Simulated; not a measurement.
Total energies of CH2InNO, SMILES `O=C=[N][InH2]`.

```xyz
6

O     1.850   -1.595    1.501
C     1.075   -1.168    0.733
N     0.283   -0.787   -0.083
In   -0.835    0.847   -0.604
H    -1.761    0.534   -1.995
H    -0.612    2.169    0.449
```

The species carries charge 0 and has multiplicity 1. Correlated methods include outer-core shells of In, which these sets cover unevenly. In: def2 effective core potential. The structure was optimised at the PBE0-D4/def2-TZVP level. Basis def2-TZVPP.

RPA on PBE orbitals: Hartree–Fock energy of these orbitals -357.57863 Eh, correlation -1.28187 Eh (frozen core).

```
             functional                                       kind  energy without D4 (Eh)  D4 term (kJ/mol)
            LDA (SPW92)                                        LDA              -357.84864                 –
                    PBE                                        GGA              -359.31210             -10.6
                 revPBE                                        GGA              -359.50268             -30.2
                   BLYP                                        GGA              -359.42456             -23.1
                 r2SCAN                                   meta-GGA              -359.48167              -2.5
                 B97M-V                         meta-GGA with VV10              -359.47349                 –
                   PBE0         global hybrid, 25 % exact exchange              -359.30546              -8.9
                  B3LYP                        global hybrid, 20 %              -359.56620             -17.2
                r2SCANh                      meta-GGA hybrid, 10 %              -359.45509              -2.7
                r2SCAN0                      meta-GGA hybrid, 25 %              -359.41666              -3.0
HSE06 (plane-wave form)                            screened hybrid              -359.29614              -8.4
                  BHLYP                        global hybrid, 50 %              -359.32204             -14.2
              CAM-B3LYP                     range-separated hybrid              -359.40774              -9.2
                LC-ωPBE                long-range corrected hybrid              -359.41203                 –
                ωB97X-V       range-separated hybrid GGA with VV10              -359.41864                 –
                ωB97M-V  range-separated hybrid meta-GGA with VV10              -359.39322                 –
                 B2PLYP                              double hybrid              -359.16408                 –
               PBE-QIDH                              double hybrid              -359.07233                 –
```

B3LYP takes the VWN-RPA correlation (the form of Gaussian; ORCA's B3LYP/G). HSE06 is the plane-wave form, built on full-range PBE exchange. The double hybrids freeze the cores in their second-order part.

LC-ωPBE has ω = 0.4 bohr⁻¹.

Wall times of runs on this molecule (6 atoms): PBE0-D4/def2-TZVPP single point, 0.8 s; LC-wPBE/def2-TZVPP single point, 0.85 s; B97M-V/def2-TZVPP single point, 1.7 s; wB97M-V/def2-TZVPP single point, 2.7 s; PBE0-D4/def2-TZVP relaxation, 21 s; PBE0-D4/def2-TZVP vibrational analysis, 26 s. They ran on 4 threads of Intel Xeon 6975P-C. The hosts were shared, and the program was a development build.
